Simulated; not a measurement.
Q: Neutral oganesson, [Rn] 5f14 6d10 7s2 7p6. Method: non-relativistic Kohn-Sham, exchange-only PBE, spin-polarised, spherical densities, point nucleus; computed with a radial shooting solver on a logarithmic mesh with Libxc functionals. Every spin shell is full or empty, so the densities are truly spherical. Functionals are evaluated on that one density, not self-consistently. Rank these orbital-free kinetic functionals by their error against the exact value of the orbitals, and give that value: Thomas-Fermi, TF + vW, TF + vW/9, TF + vW/5, LC94, APBEK, Pearson, LKT, PG1, DePristo-Kress.

A: Exact: 46322.0 hartree. From best to worst, with 100 (|E| - |E exact|)/|E exact| (equal figures are ties): LC94 +0.03, APBEK +0.04, DePristo-Kress -0.22, TF + vW/9 -0.63, Pearson -0.74, TF + vW/5 +2.13, Thomas-Fermi -4.08, PG1 +10.68, LKT +13.75, TF + vW +26.98.

Run time: the calculation behind this took 0.34 s of wall time on one thread (processor not recorded).
